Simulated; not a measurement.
CH6BNO2 (`OBNCO`). Charge 0, multiplicity 1.

Cartesian coordinates in Å:
```
O -0.698 -0.341 1.820
B 0.349 -0.923 1.172
N 0.674 -0.596 -0.167
C -0.097 0.265 -0.995
O -0.214 1.537 -0.365
H -1.013 0.439 1.349
H 1.004 -1.741 1.751
H 1.534 -0.928 -0.563
H -1.105 -0.147 -1.149
H 0.387 0.360 -1.973
H -0.823 2.075 -0.880
```

Problem. List the harmonic frequencies (cm⁻¹, unscaled) at PBE0-D4/def2-TZVP. (An estimate is asked.)

Solution. The program gave: 89, 198, 241, 336, 463, 499, 653, 688, 908, 920, 1024, 1048, 1101, 1159, 1216, 1260, 1310, 1409, 1459, 1510, 1534, 2623, 2988, 3053, 3682, 3807, 3852.

Problem. Is this a minimum?

Solution. Yes, all 27 modes are real.

Problem. Give the ideal-gas thermochemistry at 298.15 K and 1 bar (rigid rotor, harmonic oscillator; point group C1, symmetry number 1).

Solution. Zero-point energy 233.5 kJ/mol; H(298) − E = 251.8 kJ/mol; entropy 318.1 J/(mol·K), of which translation 162.7, rotation 106.7, vibration 48.7; G(298) − E = 156.9 kJ/mol. Modes under 100 cm⁻¹ are hindered rotations or soft bends, so the harmonic entropy is rough.

Wall times of runs on this molecule (11 atoms): PBE0-D4/def2-TZVP relaxation, 57 s; PBE0-D4/def2-TZVP vibrational analysis, 1.9 min. They ran on 4 threads of Arm Neoverse V1. The hosts were shared with other jobs. The program was a development build.
